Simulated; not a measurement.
The numbers below are computed, except where a source is named.
Neutral xenon, 54 electrons, occupied as [Kr] 4d8 5s2 5p6 4f2 (not the ground configuration). Code: a radial shooting solver on a logarithmic mesh with Libxc functionals. Model: scalar-relativistic Kohn-Sham, BP86, spin-polarised, spherical densities, point nucleus; open shells are filled with parallel spins first (spin-orbit coupling, left out, can overturn this in heavy ions).

Unscreened Slater integrals over Kohn-Sham orbitals (eV). They are taken over the spin-up orbitals.

\begin{tabular}{lr}
integral & value \\ \hline
F0(4f,4f) & 4.1509 \\
F2(4f,4f) & 1.3832 \\
F4(4f,4f) & 0.82524 \\
F6(4f,4f) & 0.58588 \\
F0(4f,5p) & 6.5070 \\
F2(4f,5p) & 2.1600 \\
G2(4f,5p) & 1.5201 \\
G4(4f,5p) & 1.0649 \\
F0(4f,5s) & 6.9996 \\
G3(4f,5s) & 1.4292 \\
F0(4f,4d) & 8.9713 \\
F2(4f,4d) & 3.0439 \\
F4(4f,4d) & 1.8429 \\
G1(4f,4d) & 3.4507 \\
G3(4f,4d) & 2.1024 \\
G5(4f,4d) & 1.4695 \\
F0(5p,5p) & 12.135 \\
F2(5p,5p) & 6.5216 \\
F0(5p,5s) & 13.031 \\
G1(5p,5s) & 8.6607 \\
F0(5p,4d) & 15.196 \\
F2(5p,4d) & 4.3191 \\
G1(5p,4d) & 1.2610 \\
G3(5p,4d) & 1.2090 \\
F0(5s,5s) & 14.219 \\
F0(5s,4d) & 17.373 \\
G2(5s,4d) & 2.0194 \\
F0(4d,4d) & 28.910 \\
F2(4d,4d) & 14.732 \\
F4(4d,4d) & 9.8355 \\
\end{tabular}

Derived for the open shells (J is the average intra-shell exchange parameter used in DFT+U). 4d: Racah B = F2/49 - 5 F4/441 = 0.1891 eV, C = 35 F4/441 = 0.7806 eV, C/B = 4.13, F4/F2 = 0.668, J = (F2 + F4)/14 = 1.755 eV. 4f: F4/F2 = 0.597, F6/F2 = 0.424, J = (286 F2 + 195 F4 + 250 F6)/6435 = 0.1092 eV.

Time and hardware: the calculation behind this took 0.47 s on one thread (processor not recorded).
